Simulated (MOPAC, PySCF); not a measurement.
silicene flake of 2 rings (naphthalene shape) `[siH]1[siH][siH][si]2[siH][siH][siH][siH][si]2[siH]1`, neutral singlet in the gas phase. 

Cartesian coordinates (Å):
```xyz
18

Si    -3.8193    -1.1120     0.1381
Si    -3.8144     1.1179    -0.2170
Si    -1.9311     2.1994     0.2971
Si     0.0031     1.1246    -0.1997
Si     1.9273     2.1957     0.3419
Si     3.8200     1.1128    -0.1330
Si     3.8143    -1.1184     0.2136
Si     1.9310    -2.1987    -0.3032
Si    -0.0027    -1.1247     0.1969
Si    -1.9280    -2.1965    -0.3390
H     -5.1163    -1.8289    -0.1386
H     -5.1154     1.8366     0.0348
H     -1.9243     3.6875     0.0532
H      1.9282     3.6844     0.1015
H      5.1161     1.8285     0.1505
H      5.1154    -1.8362    -0.0407
H      1.9245    -3.6872    -0.0622
H     -1.9284    -3.6845    -0.0943
```
Charge 0, spin multiplicity 1.

All levels are single points at this geometry (PBE-D3(BJ)/def2-SVP); Pople sets use spherical d functions. Orbital energies aren't observables, and empty levels follow the basis.

PM7 in MOPAC gives gap (eV) = 5.73, but on a symmetry-broken, polar SCF solution: its dipole is 8.3 D, though the flake is nearly centrosymmetric and should have almost none. This gap is thus a poor guide to the other levels.

**Question.** Estimate the gap (eV) from each of these levels: PBE0-D3(BJ)/def2-SVP in PySCF; B3LYP/6-31G* in PySCF; PBE/6-31G* in PySCF; HF/6-31G* in PySCF; AM1 in MOPAC.

**Answer.** 
```
level                          gap (eV)
-----------------------------  --------
PBE0-D3(BJ)/def2-SVP in PySCF      2.45
B3LYP/6-31G* in PySCF              2.23
PBE/6-31G* in PySCF                1.39
HF/6-31G* in PySCF                 5.71
AM1 in MOPAC                       4.72
```
